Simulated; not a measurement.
Bk0.5+, 96.5 electrons, occupied as [Rn] 5f9.5 7s1 (fractional occupations, a model configuration). All-electron calculation, Dirac Kohn-Sham, BLYP, spin-unpolarised, spherical densities, finite nucleus; open shells are shared between the two j in proportion to 2j + 1; Fermi nuclear charge, rms radius 5.82 fm (estimated from 0.836 A^(1/3) + 0.57 fm). Program: a radial shooting solver on a logarithmic mesh with Libxc functionals.

Radial electron density D(r) = 4 pi r^2 rho(r):

```
   r/bohr * D(r) (the largest magnitude, 190, reaches the edge; | marks zero)
 0.003027 |                            *
 0.003552 |                                *
 0.004168 |                                   *
 0.004892 |                                       *
  0.00574 |                                          *
 0.006736 |                                           *
 0.007905 |                                            *
 0.009277 |                                           *
  0.01089 |                                          *
  0.01278 |                                        *
  0.01499 |                                      *
  0.01759 |                                      *
  0.02065 |                                        *
  0.02442 |                                            *
  0.02866 |                                                *
  0.03363 |                                                     *
  0.03947 |                                                      *
  0.04632 |                                                    *
  0.05436 |                                                *
  0.06379 |                                            *
  0.07485 |                                            *
  0.08784 |                                                 *
   0.1031 |                                                     *
    0.121 |                                                    *
    0.142 |                                             *
   0.1666 |                                    *
   0.1955 |                                 *
   0.2294 |                                    *
   0.2692 |                                       *
   0.3185 |                                  *
   0.3737 |                         *
   0.4386 |                 *
   0.5147 |             *
    0.604 |            *
   0.7088 |           *
   0.8318 |         *
   0.9761 |      *
    1.145 |     *
    1.344 |   *
    1.577 |  *
    1.851 | *
    2.172 |*
    2.549 |*
    2.992 *
    3.511 *
    4.153 *
    4.873 *
    5.719 *
    6.711 *
    7.876 *
    9.242 *
    10.85 *
```

D(r) has 4 maxima, at r = 0.00797, 0.0388, 0.109, 0.267 bohr, and minima at 0.0168, 0.0685, 0.192 bohr, inside which lie 2.11, 10.83, 30.25 electrons.

The run behind this took 0.22 s of wall time on one thread (processor not recorded).
